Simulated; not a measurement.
Relaxation of F5OSi2 (intended: SMILES F[Si](F)O[Si](F)(F)F; torsions set: F1-Si2-O4-Si5 = 180 deg, Si2-O4-Si5-F6 = -60 deg). Method: PBE0/def2-TZVP, unrestricted.

Input:
```yaml
crystal:
  periodic: [false, false, false]
  atoms:
    - { symbol: F, position_ang: [2.2459, -1.1737, 1.4978] }
    - { symbol: Si, position_ang: [1.7403, -0.3724, 0.2142] }
    - { symbol: F, position_ang: [2.3052, 1.0902, 0.503] }
    - { symbol: O, position_ang: [0.1315, -0.3404, 0.2304] }
    - { symbol: Si, position_ang: [-1.2457, 0.103, -0.4333] }
    - { symbol: F, position_ang: [-1.4039, 1.6601, -0.5796] }
    - { symbol: F, position_ang: [-2.4474, -0.4264, 0.4326] }
    - { symbol: F, position_ang: [-1.3258, -0.5403, -1.8651] }
basis:
  gaussian: { orbitals: def2-TZVP }
hamiltonian:
  xc: pbe0
magnetization:
  spin_polarized: true
  initial_magnetization: 1
relax:
  f_tol: 0.004
  max_steps: 150
  escape_saddle: false
```

Output:

```
[...]
these checks for a lower state are left out or cut short: starts, cluster_reference, orbital_swaps, neighbouring_geometries, increment
integrals: 0.22 GiB planned
1467 factors; their error is unknown
mean field: 2.58 GiB planned
mean field -31383.28437318 eV, -1153.3144283604 hartree, gradient 1.5e-5 eV, S^2 0.751168; 0 other end points of the search recorded, 0 dependent functions left out
the calculation of the forces begins
reference -31383.28440183 eV, -1153.3144294132 hartree; 41, 40 occupied and 219, 220 virtual orbitals, 1467 factors
relax step  30: F+E_penalty+E_count = -31383.28437318 eV  Δ(F+E_penalty+E_count) = -1.196e-5 eV  max|allowed force component| = 2.378e-2 eV/Å  Δτ_max = 0.0413 Å  (33 SCF iters, accepted)
these checks for a lower state are left out or cut short: starts, cluster_reference, orbital_swaps, neighbouring_geometries, increment
integrals: 0.22 GiB planned
1467 factors; their error is unknown
mean field: 2.58 GiB planned
mean field evaluation 224: about -31383.2844 eV, gradient 2.8e-5 eV
mean field -31383.28438329 eV, -1153.3144287317 hartree, gradient 1.1e-5 eV, S^2 0.751168; 0 other end points of the search recorded, 0 dependent functions left out
the calculation of the forces begins
reference -31383.28441195 eV, -1153.3144297848 hartree; 41, 40 occupied and 219, 220 virtual orbitals, 1467 factors
relax step  31: F+E_penalty+E_count = -31383.28438329 eV  Δ(F+E_penalty+E_count) = -1.011e-5 eV  max|allowed force component| = 1.373e-2 eV/Å  Δτ_max = 0.0055 Å  (33 SCF iters, accepted)
these checks for a lower state are left out or cut short: starts, cluster_reference, orbital_swaps, neighbouring_geometries, increment
integrals: 0.22 GiB planned
1467 factors; their error is unknown
mean field: 2.58 GiB planned
mean field -31383.28439139 eV, -1153.3144290295 hartree, gradient 1.1e-5 eV, S^2 0.751167; 0 other end points of the search recorded, 0 dependent functions left out
the calculation of the forces begins
reference -31383.28442005 eV, -1153.3144300825 hartree; 41, 40 occupied and 219, 220 virtual orbitals, 1467 factors
relax step  32: F+E_penalty+E_count = -31383.28439139 eV  Δ(F+E_penalty+E_count) = -8.103e-6 eV  max|allowed force component| = 7.925e-3 eV/Å  Δτ_max = 0.0052 Å  (33 SCF iters, accepted)
these checks for a lower state are left out or cut short: starts, cluster_reference, orbital_swaps, neighbouring_geometries, increment
integrals: 0.22 GiB planned
1467 factors; their error is unknown
mean field: 2.58 GiB planned
mean field -31383.28440276 eV, -1153.3144294474 hartree, gradient 1.2e-5 eV, S^2 0.751167; 0 other end points of the search recorded, 0 dependent functions left out
the calculation of the forces begins
reference -31383.28443140 eV, -1153.3144304997 hartree; 41, 40 occupied and 219, 220 virtual orbitals, 1467 factors
relax step  33: F+E_penalty+E_count = -31383.28440276 eV  Δ(F+E_penalty+E_count) = -1.137e-5 eV  max|allowed force component| = 6.655e-3 eV/Å  Δτ_max = 0.0143 Å  (32 SCF iters, accepted)
these checks for a lower state are left out or cut short: starts, cluster_reference, orbital_swaps, neighbouring_geometries, increment
integrals: 0.22 GiB planned
1467 factors; their error is unknown
mean field: 2.57 GiB planned
mean field -31383.28374220 eV, -1153.3144051721 hartree, gradient 1.9e-5 eV, S^2 0.751173; 0 other end points of the search recorded, 0 dependent functions left out
the calculation of the forces begins
reference -31383.28377073 eV, -1153.3144062205 hartree; 41, 40 occupied and 219, 220 virtual orbitals, 1467 factors
relax step  34: F+E_penalty+E_count = -31383.28374220 eV  Δ(F+E_penalty+E_count) = +6.606e-4 eV  max|allowed force component| = 1.403e-1 eV/Å  Δτ_max = 0.1002 Å  (32 SCF iters, rejected (line search))
these checks for a lower state are left out or cut short: starts, cluster_reference, orbital_swaps, neighbouring_geometries, increment
integrals: 0.22 GiB planned
1467 factors; their error is unknown
mean field: 2.58 GiB planned
mean field -31383.25634093 eV, -1153.3133981938 hartree, gradient 2.0e-5 eV, S^2 0.751145; 0 other end points of the search recorded, 0 dependent functions left out
the calculation of the forces begins
reference -31383.25636965 eV, -1153.3133992493 hartree; 41, 40 occupied and 219, 220 virtual orbitals, 1467 factors
relax step  35: F+E_penalty+E_count = -31383.25634093 eV  Δ(F+E_penalty+E_count) = +2.806e-2 eV  max|allowed force component| = 1.178e0 eV/Å  Δτ_max = 0.0501 Å  (33 SCF iters, rejected (line search))
these checks for a lower state are left out or cut short: starts, cluster_reference, orbital_swaps, neighbouring_geometries, increment
integrals: 0.22 GiB planned
1467 factors; their error is unknown
mean field: 2.58 GiB planned
mean field evaluation 256: about -31383.1579 eV, gradient 2.7e-1 eV
mean field -31383.28441807 eV, -1153.3144300100 hartree, gradient 1.7e-5 eV, S^2 0.751166; 0 other end points of the search recorded, 0 dependent functions left out
the calculation of the forces begins
reference -31383.28444671 eV, -1153.3144310624 hartree; 41, 40 occupied and 219, 220 virtual orbitals, 1467 factors
relax step  36: F+E_penalty+E_count = -31383.28441807 eV  Δ(F+E_penalty+E_count) = -1.531e-5 eV  max|allowed force component| = 1.784e-3 eV/Å  Δτ_max = 0.0044 Å  (26 SCF iters, accepted)
these checks for a lower state are left out or cut short: starts, cluster_reference, orbital_swaps, neighbouring_geometries, increment
integrals: 0.22 GiB planned
1467 factors; their error is unknown
mean field: 2.57 GiB planned
mean field -31383.28442894 eV, -1153.3144304095 hartree, gradient 1.1e-5 eV, S^2 0.751164; 0 other end points of the search recorded, 0 dependent functions left out
the calculation of the forces begins
reference -31383.28445757 eV, -1153.3144314614 hartree; 41, 40 occupied and 219, 220 virtual orbitals, 1467 factors
relax step  37: F+E_penalty+E_count = -31383.28442894 eV  Δ(F+E_penalty+E_count) = -1.087e-5 eV  max|allowed force component| = 4.033e-3 eV/Å  Δτ_max = 0.0134 Å  (33 SCF iters, accepted)
these checks for a lower state are left out or cut short: starts, cluster_reference, orbital_swaps, neighbouring_geometries, increment
integrals: 0.22 GiB planned
1467 factors; their error is unknown
mean field: 2.58 GiB planned
mean field -31383.28443117 eV, -1153.3144304912 hartree, gradient 9.9e-6 eV, S^2 0.751164; 0 other end points of the search recorded, 0 dependent functions left out
the calculation of the forces begins
reference -31383.28445976 eV, -1153.3144315421 hartree; 41, 40 occupied and 219, 220 virtual orbitals, 1467 factors
relax step  38: F+E_penalty+E_count = -31383.28443117 eV  Δ(F+E_penalty+E_count) = -2.223e-6 eV  max|allowed force component| = 5.044e-3 eV/Å  Δτ_max = 0.0227 Å  (34 SCF iters, accepted)
these checks for a lower state are left out or cut short: starts, cluster_reference, orbital_swaps, neighbouring_geometries, increment
integrals: 0.22 GiB planned
1467 factors; their error is unknown
mean field: 2.58 GiB planned
mean field -31383.28443296 eV, -1153.3144305569 hartree, gradient 1.1e-5 eV, S^2 0.751164; 0 other end points of the search recorded, 0 dependent functions left out
the calculation of the forces begins
reference -31383.28446155 eV, -1153.3144316078 hartree; 41, 40 occupied and 219, 220 virtual orbitals, 1467 factors
relax step  39: F+E_penalty+E_count = -31383.28443296 eV  Δ(F+E_penalty+E_count) = -1.789e-6 eV  max|allowed force component| = 2.020e-3 eV/Å  Δτ_max = 0.0030 Å  (27 SCF iters, accepted)
integrals: 0.22 GiB planned
1467 factors; their error is unknown
mean field: 2.58 GiB planned
mean field evaluation 288: about -31383.1577 eV, gradient 4.2e-1 eV
mean field -31383.28443296 eV, -1153.3144305569 hartree, gradient 1.1e-5 eV, S^2 0.751164; 1 other end points of the search recorded, 0 dependent functions left out
the calculation of the forces begins
reference -31383.28446155 eV, -1153.3144316078 hartree; 41, 40 occupied and 219, 220 virtual orbitals, 1467 factors
Total energy: -31383.28446155 eV, -1153.3144316078 hartree
Atom 0 at     2.039505    -1.478696     1.088964 Å, force     0.000145     0.000785    -0.000527 eV/Å
Atom 1 at     1.807304    -0.178775     0.215136 Å, force     0.000880     0.000549     0.001411 eV/Å
Atom 2 at     2.493944     1.030484     0.970359 Å, force    -0.000641    -0.001326    -0.000762 eV/Å
Atom 3 at     0.214583     0.118682     0.158215 Å, force    -0.001379    -0.000351    -0.000815 eV/Å
Atom 4 at    -1.261611     0.124296    -0.453071 Å, force     0.000551    -0.000485    -0.001050 eV/Å
Atom 5 at    -1.647985     1.566966    -0.922879 Å, force     0.000073    -0.000956     0.000241 eV/Å
Atom 6 at    -2.290849    -0.342627     0.628948 Å, force     0.000091     0.000279    -0.000518 eV/Å
Atom 7 at    -1.354790    -0.840230    -1.685673 Å, force     0.000280     0.001505     0.002020 eV/Å
Dipole moment:     0.120688    -0.014875    -0.170881 e Å
```

Vibrations at the relaxed geometry, end of the output:

```
Total energy: -31383.28445317 eV, -1153.3144312998 hartree
Atom 0 at     2.039505    -1.478696     1.088964 Å, force     0.000160     0.000770    -0.000470 eV/Å
Atom 1 at     1.807303    -0.178775     0.215136 Å, force     0.000792     0.000573     0.001379 eV/Å
Atom 2 at     2.493944     1.030484     0.970359 Å, force    -0.000672    -0.001324    -0.000782 eV/Å
Atom 3 at     0.214583     0.118682     0.158215 Å, force    -0.001281    -0.000367    -0.000811 eV/Å
Atom 4 at    -1.261611     0.124296    -0.453070 Å, force     0.000596    -0.000599    -0.000999 eV/Å
Atom 5 at    -1.647985     1.566966    -0.922879 Å, force     0.000052    -0.000897     0.000222 eV/Å
Atom 6 at    -2.290849    -0.342627     0.628948 Å, force     0.000112     0.000285    -0.000548 eV/Å
Atom 7 at    -1.354790    -0.840230    -1.685673 Å, force     0.000240     0.001558     0.002008 eV/Å
Dipole moment:     0.120688    -0.014876    -0.170879 e Å
Vibrations: 6.22 13.65 44.90 216.16 223.40 255.74 296.52 334.82 366.62 394.02 421.58 630.52 854.37 920.97 955.96 1014.39 1020.76 1194.64 cm⁻¹, zero-point energy 0.568171 eV
```

Outcome: the intended bonds are there; very flat minimum (lowest mode 6 cm⁻¹; its symmetry is not resolved). <S²> = 0.75. Bonds are judged by distance (1.2 times the sum of covalent radii, 1.32 for bridging hydrogen, 1.5 where pieces are held stiffly; atoms across a flat four-ring of two O, N, S or halogen bridges, and doubly bridged s-block atoms, are not joined).
